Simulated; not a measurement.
**Ligand exchange: SbH2(CH3) + CBr3Cl → SbH2Cl + C2H3Br3**

Gas-phase species: SbH2(CH3), singlet; CBr3Cl (tribromochloromethane) `ClC(Br)(Br)Br`, singlet; SbH2Cl `[Cl][SbH2]`, singlet; C2H3Br3 (1,1,1-tribromoethane) `CC(Br)(Br)Br`, singlet. The partners trade CH3 for Cl: Sb–CH3 and C–Cl bonds give way to Sb–Cl and C–CH3.

Shapes, held fixed at every level: PBE0-D4/def2-TZVP. Programs: an electronic-structure code. The zero-point and thermal change to 298 K, harmonic and unscaled (PBE0-D4/def2-TZVP), is +5.8 kJ/mol.

Question: Estimate ΔH(298 K) of this reaction.

Answer: The highest level, CCSD(T)/def2-TZVPP, gives ΔH(298 K) = -149.0 kJ/mol; the levels span -188.5 to -142.4. The column of differences is taken from that level and isn't an error. No measured value is set beside it here. For atoms past krypton def2 sets carry core potentials with scalar relativity. Relativity is left out for Br. Outer-core shells of Br, Sb are correlated, in sets that cover them unevenly.

| level | kind | ΔH(298 K) (kJ/mol) | less CCSD(T)/def2-TZVPP |
| --- | --- | --- | --- |
| HF/def2-SVP | Hartree–Fock | -188.5 | -39.5 |
| SPW92/def2-TZVPP | LDA | -142.4 | +6.6 |
| PBE-D4/def2-TZVPP | GGA | -143.1 | +5.9 |
| r2SCAN-D4/def2-TZVPP | meta-GGA | -153.9 | -4.9 |
| wB97M-V/def2-TZVPP | range-separated hybrid | -153.2 | -4.2 |
| MP2/def2-TZVPP | perturbation theory | -146.8 | +2.2 |
| CCSD(T)/def2-TZVPP | coupled cluster or CI | -149.0 | 0.0 |

Cost: 28 timed runs behind this (inputs of 4 to 8 atoms) took 0.55 to 96 s of wall time each (median 4.7 s), on 2 threads of AMD EPYC 7R13 (where recorded), plus one NVIDIA H100 GPU for 6 of the runs. Some hosts and some GPUs were shared, so the times are rough. The program was a development build.
